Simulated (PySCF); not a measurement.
**²⁹Si chemical shifts**

Fast rotation and ring inversion assumed for equivalent nuclei, in vacuum, one computed conformer, relativity neglected. GFN2-xTB geometry; σ from GIAO-PBE0/pcSseg-1; PySCF.

Shieldings were converted by a linear fit to measured shifts: ²⁹Si (scatter 8.9 ppm rms, 25.8 ppm with the 6 outliers that the fit left out vs TMS, solution or neat liquid). A few per cent of atoms miss by over 2 rms, more outside the fitted compound classes.

Question: Give the ²⁹Si shifts of `C[SiH2]c1ccc(C[SiH3])o1`, `C#C[SiH2]CC(=O)CC[SiH3]`, `CCC1=C[SiH2]C=C[SiH2]O1`, `C#C[C@@]1([SiH](O)O)C[C@@H]1C=C`, `[SiH3][SiH2][SiH3]`, `CCCC#C[Si@@H](C)P`, `FC(F)[C@@H]1CC(=S)CC[SiH2]1`, `CC1=C2[SiH2]O[SiH2][C@H]2CC1`.

Answer: 
```json
{"compound": "[CH3:1][SiH2:2][c:3]1[cH:4][cH:5][c:6]([CH2:7][SiH3:8])[o:9]1", "environment": "Si2: silicon bonded to 2 C, 2 H", "δ (ppm)": "-56.8"}
{"compound": "[CH3:1][SiH2:2][c:3]1[cH:4][cH:5][c:6]([CH2:7][SiH3:8])[o:9]1", "environment": "Si8: silicon bonded to C, 3 H", "δ (ppm)": "-63.6"}
{"compound": "[CH:1]#[C:2][SiH2:3][CH2:4][C:5](=[O:6])[CH2:7][CH2:8][SiH3:9]", "environment": "Si3: silicon bonded to 2 C, 2 H", "δ (ppm)": "-55.8"}
{"compound": "[CH:1]#[C:2][SiH2:3][CH2:4][C:5](=[O:6])[CH2:7][CH2:8][SiH3:9]", "environment": "Si9: silicon bonded to C, 3 H", "δ (ppm)": "-69.9"}
{"compound": "[CH3:1][CH2:2][C:3]1=[CH:4][SiH2:5][CH:6]=[CH:7][SiH2:8][O:9]1", "environment": "Si8: silicon bonded to C, O, 2 H, in a 7-membered ring", "δ (ppm)": "-37.1"}
{"compound": "[CH3:1][CH2:2][C:3]1=[CH:4][SiH2:5][CH:6]=[CH:7][SiH2:8][O:9]1", "environment": "Si5: silicon bonded to 2 C, 2 H, in a 7-membered ring", "δ (ppm)": "-59.1"}
{"compound": "C#C[C@@]1([SiH](O)O)C[C@@H]1C=C", "environment": "silicon bonded to C, 2 O, H", "δ (ppm)": "-29.4"}
{"compound": "[SiH3:1][SiH2:2][SiH3:3]", "environment": "Si1/3: silicon bonded to Si, 3 H (×2)", "δ (ppm)": "-102.4"}
{"compound": "[SiH3:1][SiH2:2][SiH3:3]", "environment": "Si2: silicon bonded to 2 Si, 2 H", "δ (ppm)": "-115.9"}
{"compound": "CCCC#C[Si@@H](C)P", "environment": "silicon bonded to 2 C, P, H", "δ (ppm)": "-45.2"}
{"compound": "FC(F)[C@@H]1CC(=S)CC[SiH2]1", "environment": "silicon bonded to 2 C, 2 H, in a 6-membered ring", "δ (ppm)": "-50.1"}
{"compound": "[CH3:1][C:2]1=[C:3]2[SiH2:4][O:5][SiH2:6][C@H:7]2[CH2:8][CH2:9]1", "environment": "Si6: silicon bonded to C, O, 2 H, in a 5-membered ring", "δ (ppm)": "-9.8"}
{"compound": "[CH3:1][C:2]1=[C:3]2[SiH2:4][O:5][SiH2:6][C@H:7]2[CH2:8][CH2:9]1", "environment": "Si4: silicon bonded to C, O, 2 H, in a 5-membered ring", "δ (ppm)": "-27.4"}
```

Run times: 8 timed runs behind this (PBE0/pcSseg-1 NMR shielding; inputs of 11 to 21 atoms) needed 6.5 s to 3.1 min of wall time each (median 68 s), on one thread of various AMD EPYC, Arm Neoverse and Intel Xeon processors (where recorded). Some hosts were shared, so the times are rough.
